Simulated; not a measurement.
## Molecular dynamics of AlBrFH2N

input.yaml

```yaml
crystal:
  periodic: [false, false, false]
  atoms:
    - { symbol: "N", position_ang: [-0.283598, 0.993458, -0.021856] }
    - { symbol: Al, position_ang: [0.279248, -0.674322, 0.048576] }
    - { symbol: F, position_ang: [1.731029, -1.099582, 0.731684] }
    - { symbol: Br, position_ang: [-0.872519, -2.409653, -0.777943] }
    - { symbol: H, position_ang: [-0.788331, 1.469786, 0.716025] }
    - { symbol: H, position_ang: [-0.023827, 1.656213, -0.742585] }
basis:
  gaussian: { orbitals: def2-SVP }
hamiltonian:
  xc: pbe0
  dispersion: d4
md:
  timestep: 0.5
  n_steps: 200
  ensemble: nve
  temperature: 100.0
  initial_velocities: maxwell_boltzmann
  seed: 8218
```

Run as:

```bash
$ dft run input.yaml --threads 2 --pin off --max-ram 3072MiB --backend cpu --events-out ev --progress --plain --runs-dir out
```

It starts at the highest image of a converged band, a first-order saddle point between two minima.

Output, in part (step lines, the closing report, with atoms numbered from 0):

```
md step     0: t =     0.00 fs  T =   100.0 K  F+E_penalty+E_count = -80858.04317102 eV  E_kin = 0.051704 eV  conserved = -80857.99146702 eV  (25 SCF iters)
md step     1: t =     0.50 fs  T =    99.6 K  F+E_penalty+E_count = -80858.04296005 eV  E_kin = 0.051500 eV  conserved = -80857.99146007 eV  (23 SCF iters)
md step     2: t =     1.00 fs  T =    98.3 K  F+E_penalty+E_count = -80858.04229655 eV  E_kin = 0.050850 eV  conserved = -80857.99144664 eV  (24 SCF iters)
md step     3: t =     1.50 fs  T =    96.6 K  F+E_penalty+E_count = -80858.04138310 eV  E_kin = 0.049950 eV  conserved = -80857.99143261 eV  (23 SCF iters)
md step     4: t =     2.00 fs  T =    94.8 K  F+E_penalty+E_count = -80858.04043296 eV  E_kin = 0.049009 eV  conserved = -80857.99142407 eV  (23 SCF iters)
md step     5: t =     2.50 fs  T =    93.1 K  F+E_penalty+E_count = -80858.03957704 eV  E_kin = 0.048153 eV  conserved = -80857.99142415 eV  (23 SCF iters)
md step     6: t =     3.00 fs  T =    91.6 K  F+E_penalty+E_count = -80858.03881583 eV  E_kin = 0.047384 eV  conserved = -80857.99143142 eV  (24 SCF iters)
md step     7: t =     3.50 fs  T =    90.1 K  F+E_penalty+E_count = -80858.03804072 eV  E_kin = 0.046600 eV  conserved = -80857.99144081 eV  (23 SCF iters)
[... lines left out ...]
Total energy: -80858.04339697 eV, -2971.4782872882 hartree
Atom 0 at    -0.271911     0.975795    -0.053538 Å, force    -0.027776    -0.062237     0.026405 eV/Å
Atom 1 at     0.281358    -0.709681     0.093983 Å, force     0.143989     0.636025    -0.256647 eV/Å
Atom 2 at     1.744139    -1.073054     0.795362 Å, force    -0.152537    -0.051345    -0.050263 eV/Å
Atom 3 at    -0.874003    -2.398647    -0.798506 Å, force    -0.048883    -0.191733     0.087307 eV/Å
Atom 4 at    -0.027189     1.667997    -0.761216 Å, force     0.160273    -0.294372     0.220422 eV/Å
Atom 5 at    -1.133336     1.277526     0.389368 Å, force    -0.075066    -0.036337    -0.027225 eV/Å
Dipole moment:    -0.297899     0.433623    -0.071227 e Å
```

The steps, from the saved trajectory:

| time (fs) | T (K) | potential energy less start (eV) | conserved less start (meV/atom) |
| --- | --- | --- | --- |
| 0 | 100 | 0.000 | 0.00 |
| 3 | 92 | 0.004 | 0.01 |
| 6 | 78 | 0.011 | 0.01 |
| 9 | 74 | 0.013 | 0.00 |
| 12 | 69 | 0.016 | 0.01 |
| 15 | 64 | 0.018 | 0.01 |
| 18 | 73 | 0.014 | 0.00 |
| 21 | 83 | 0.009 | 0.01 |
| 24 | 84 | 0.008 | 0.01 |
| 27 | 82 | 0.009 | 0.01 |
| 30 | 88 | 0.006 | 0.01 |
| 33 | 106 | -0.003 | 0.01 |
| 36 | 135 | -0.018 | 0.01 |
| 39 | 179 | -0.041 | 0.01 |
| 42 | 236 | -0.070 | 0.00 |
| 45 | 296 | -0.101 | 0.00 |
| 48 | 355 | -0.132 | 0.01 |
| 51 | 427 | -0.169 | 0.00 |
| 54 | 519 | -0.217 | 0.00 |
| 57 | 611 | -0.264 | 0.00 |
| 60 | 664 | -0.291 | -0.01 |
| 63 | 666 | -0.293 | -0.01 |
| 66 | 619 | -0.268 | -0.01 |
| 69 | 519 | -0.217 | 0.00 |
| 72 | 412 | -0.161 | 0.00 |
| 75 | 330 | -0.119 | 0.00 |
| 78 | 256 | -0.080 | 0.01 |
| 81 | 195 | -0.049 | 0.01 |
| 84 | 161 | -0.031 | 0.01 |
| 87 | 138 | -0.019 | 0.00 |
| 90 | 113 | -0.007 | 0.01 |
| 93 | 99 | 0.001 | 0.01 |
| 96 | 100 | 0.000 | 0.01 |
| 99 | 102 | -0.001 | 0.00 |

The run went to its last step. The conserved energy stayed within 0.013 meV per atom of its start (net change 0.0047 meV per atom), so the integration is sound. The kinetic energy rose, since the run started high on the potential surface and went downhill. A run of 0.1 ps of so small a system gives no equilibrium averages. The orbitals stay closed-shell, which can raise the energy where a bond breaks towards radicals; this wasn't checked here.

The same pairs are bonded in the first frame and the last. Pairs count as bonded within 1.25 times the sum of covalent radii (0.12 Å more for H–H).

Last frame:

```xyz
6
Properties=species:S:1:pos:R:3
N -0.272 0.976 -0.053
Al 0.281 -0.710 0.094
F 1.744 -1.073 0.795
Br -0.874 -2.399 -0.798
H -0.027 1.668 -0.761
H -1.133 1.278 0.389
```

Time of the run: 4.1 min on 2 threads of AMD EPYC 9R14 (Zen 4) (shared host), peak memory 0.2 GiB.
